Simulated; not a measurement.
Species: a nucleus of charge 111.2 with 111 electrons. Configuration: [Rn] 5f14 6d10 7s1.

Calculated with a radial shooting solver on a logarithmic mesh with Libxc functionals: Dirac Kohn-Sham, PBE, spin-unpolarised, spherical densities, finite nucleus; Fermi nuclear charge, rms radius 6.05 fm (estimated from 0.836 A^(1/3) + 0.57 fm).

Energy parts (hartree):
total: -46427.2518
kinetic: 65714.4317
electron-nucleus: -128062.1101
Hartree: 16613.3099
exchange-correlation: -692.8834

Orbitals (lengths in bohr, moments of r in powers of bohr):
orbital  occ.  eigenvalue (hartree)   <1/r>  small-component weight
1s1/2       2             -6895.304   182.5                2.02e-01
2s1/2       2             -1395.581   48.76                4.98e-02
2p1/2       2             -1360.266   49.43                5.05e-02
2p3/2       4             -977.8881   28.50                3.83e-02
3s1/2       2             -372.8197   17.11                1.75e-02
3p1/2       2             -355.3024   17.17                1.76e-02
3p3/2       4             -263.0535   11.60                1.40e-02
3d3/2       4             -235.3052   11.50                1.39e-02
3d5/2       6             -219.3906   10.66                1.31e-02
4s1/2       2             -105.7775   7.278                6.80e-03
4p1/2       2             -97.17594   7.210                6.73e-03
4p3/2       4             -70.99083   5.317                5.33e-03
4d3/2       4             -57.53491   5.149                5.10e-03
4d5/2       6             -53.27076   4.849                4.81e-03
4f5/2       6             -35.60314   4.635                4.46e-03
4f7/2       8             -34.35316   4.523                4.34e-03
5s1/2       2             -27.03385   3.356                2.56e-03
5p1/2       2             -23.20045   3.256                2.45e-03
5p3/2       4             -15.76514   2.522                1.89e-03
5d3/2       4             -10.16303   2.318                1.64e-03
5d5/2       6              -9.10544   2.194                1.53e-03
5f5/2       6              -2.53801   1.811                1.09e-03
5f7/2       8              -2.32049   1.763                1.05e-03
6s1/2       2              -4.71499   1.479                7.43e-04
6p1/2       2              -3.35705   1.365                6.48e-04
6p3/2       4              -1.86288   1.043                4.27e-04
6d3/2       4              -0.37528  0.7541                2.25e-04
6d5/2       6              -0.27116  0.6868                1.87e-04
7s1/2       1              -0.37158  0.5079                9.96e-05

The highest occupied level is 6d5/2 at -7.379 eV. The density falls to 0.001 e/bohr^3 at r = 4.29 bohr. Summed over all electrons, <r^2> = 76.35 bohr^2, which gives a Langevin (diamagnetic) susceptibility term of -60.5 x 10^-6 cm^3/mol. The electron density at the nucleus is 3.258e+07 e/bohr^3.

Run time: the run behind this took 0.27 s of wall time on one thread (processor not recorded).
